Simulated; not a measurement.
Cf LXXIII, configuration [Ar] 3d8 (the NIST ground configuration). All-electron calculation, Dirac Kohn-Sham, LB94 model potential, spin-unpolarised, spherical densities, finite nucleus; open shells fill j = l - 1/2 first; Fermi nuclear charge, rms radius 5.84 fm (estimated from 0.836 A^(1/3) + 0.57 fm). Program: a radial shooting solver on a logarithmic mesh with Libxc functionals.

Unscreened Slater integrals over Kohn-Sham orbitals (cm^-1). Large and small components are both included.

F0(3d5/2,3d5/2): 1598000
F2(3d5/2,3d5/2): 825210
F4(3d5/2,3d5/2): 533590
F0(3d5/2,3d3/2): 1631600
F2(3d5/2,3d3/2): 834730
G2(3d5/2,3d3/2): 804770
G4(3d5/2,3d3/2): 519910
F0(3d5/2,3p3/2): 1482400
F2(3d5/2,3p3/2): 705320
G1(3d5/2,3p3/2): 734630
G3(3d5/2,3p3/2): 495110
F0(3d5/2,3p1/2): 1598500
G3(3d5/2,3p1/2): 576560
F0(3d3/2,3d3/2): 1668500
F2(3d3/2,3d3/2): 848050
F0(3d3/2,3p3/2): 1509000
F2(3d3/2,3p3/2): 700620
G1(3d3/2,3p3/2): 708210
G3(3d3/2,3p3/2): 476930
F0(3d3/2,3p1/2): 1633100
G1(3d3/2,3p1/2): 905960
F0(3p3/2,3p3/2): 1417300
F2(3p3/2,3p3/2): 699400
F0(3p3/2,3p1/2): 1510400
G2(3p3/2,3p1/2): 680900
F0(3p1/2,3p1/2): 1635400

Run time: the run behind this needed 0.09 s on one thread (processor not recorded).
